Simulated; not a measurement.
All-electron atom: neutral cobalt in [Ne] 3s2 3p5 3d8 4s2 (not the ground configuration).

Method: non-relativistic Kohn-Sham, r2SCAN, spin-unpolarised, spherical densities, point nucleus; meta-GGA in the generalised Kohn-Sham scheme; computed with a radial shooting solver on a logarithmic mesh with Libxc functionals.

Energy parts (hartree):
total: -1380.40034
kinetic: 1379.32165
electron-nucleus: -3288.85138
Hartree: 587.89152
exchange-correlation: -58.76214

Orbitals (lengths in bohr, moments of r in powers of bohr; <r^-3> diverges for s and p1/2; r(90%) holds 90 % of the orbital's charge):
orbital  occ.  eigenvalue (hartree)  <r^-3>  r(90%)       <r^4>   <1/r>
1s          2             -277.3178       -   0.101  0.00004819   26.51
2s          2             -32.87343       -   0.399     0.01076   5.726
2p          6             -28.50077   529.0   0.369    0.007955   5.667
3s          2              -3.83811       -    1.17      0.8043   1.806
3p          5              -2.50724   65.90    1.26       1.096   1.678
3d          8              -0.34626   6.027    1.82       6.382   1.305
4s          2              -0.20690       -    4.45       167.6  0.4450
4p          0              -0.03663   2.222    5.89       553.3  0.3329

The highest occupied level is 4s at -5.630 eV. The density falls to 0.001 e/bohr^3 at r = 4.40 bohr. The electron density at the nucleus is 1.338e+04 e/bohr^3.

The calculation behind this took 5.4 s on one thread (processor not recorded).
